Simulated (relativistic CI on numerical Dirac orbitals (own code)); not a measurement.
Cn107+: sensitivity of the levels to the model

Base calculation: Dirac-Coulomb-Breit CI, orbitals from a KLI potential per configuration, model QED, unscaled Slater integrals.

Configurations in the expansion (outside the closed core 1s2): 2s²2p, 2s2p², 2p³, 2s²3s, 2s²3p, 2s²3d, 2p²3s, 2s2p3s, 2p²3p, 2p²3d, 2s²4s, 2s2p3p, 2s²4p, 2s²4d, 2s2p3d, 2s²4f. Levels of other configurations are missing.

The lowest level and the first level of each name with at least 55 % of one term (blank where a level has no safe partner in the second run):

| Level | Base (eV) | Shift (eV) |
| --- | --- | --- |
| 2s²2p ²P°1/2 | 0.0 | 0.0 |
| 2s²2p ²P°3/2 | 11454.7 | +11.0 |
| 2s2p² ⁴P3/2 | 11780.6 | -2.8 |
| 2s2p² ²D5/2 | 11814.3 | -2.7 |
| 2s2p² ²D3/2 | 11969.0 | -2.1 |
| 2s2p² ²P1/2 | 11975.4 | -2.2 |
| 2s2p² ⁴P5/2 | 23272.7 | -3.6 |
| 2s2p² ²S1/2 | 23480.3 | -3.4 |
| 2s2p² ²P3/2 | 23483.4 | -3.0 |
| 2p³ ⁴S°3/2 | 23837.4 | -3.2 |
| 2p³ ²D°5/2 | 23847.9 | -3.0 |
| 2p³ ²P°1/2 | 23967.8 | -4.1 |
| 2s²3s ²S1/2 | 31017.9 | +16.2 |
| 2s²3p ²P°1/2 | 31168.3 | +21.4 |

At this charge energies of transitions that change n are usually good to better than 1 %, and those within a shell (Δn = 0) to a few per cent.

Task: One thing was changed in a second run, which moved the levels as shown. Which?
A. QED terms removed
B. only the first 3 configurations
C. Breit term removed
D. configuration mixing switched off

Result: D. Configuration mixing switched off. Without mixing, levels that were pushed by configurations of the same parity and J return to their single-configuration places.

LS names give the leading component of a level, which can be under half, so a name can repeat, a term be missing and a line seem to break the LS rules.

Of two timed runs behind this, the shorter needed 0.68 s of wall time and the longer 0.75 s, on one thread (processor not recorded).
